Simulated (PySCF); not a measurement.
Lowest triplet excitation (TDA) (eV) of eight silicon and germanium compounds: TDDFT-PBE beside TDDFT-LC-ωPBE, computed with PySCF for isolated molecules in the bases named; differences from unrounded values. The eight are the first of their class met in an unordered collection, after screening for sound electronic states; none was chosen by its value. Each molecule has one DFT geometry for both levels.

| molecule | basis | TDDFT-LC-ωPBE | TDDFT-PBE | difference |
|---|---|---|---|---|
| C3H7NOSi, SMILES N#C[C@H](C)[SiH2]O | def2-SVPD | 6.14 | 5.93 | -0.21 |
| C2H5ClF2Si, SMILES Cl[SiH2]C(F)(C)F | def2-SVPD | 7.10 | 5.85 | -1.25 |
| C3H7NSi, SMILES [SiH3]N1C=CC1 | def2-SVPD | 3.58 | 3.68 | 0.11 |
| ClH5OSi2, SMILES [SiH3]O[SiH2]Cl | def2-SVPD | 7.32 | 6.14 | -1.18 |
| germylmethylsilane (CH8GeSi), SMILES [SiH3][CH2][GeH3] | def2-SVPD | 7.82 | 6.65 | -1.16 |
| C₄H₅NSi, SMILES [C@@H](C#N)([SiH3])C#C | def2-SVPD | 5.22 | 5.24 | 0.02 |
| CH6ClFOSi2, SMILES C[SiH2][Si@](O)(F)Cl | def2-SVPD | 6.48 | 5.92 | -0.56 |
| C3H6FNSi, SMILES F/C=C1/CN[SiH2]1 | def2-SVPD | 3.87 | 3.93 | 0.06 |

TDDFT-PBE lies below TDDFT-LC-ωPBE in 5 and above it in 3 of the eight; the mean signed difference is -0.52 and the largest -1.25 eV.
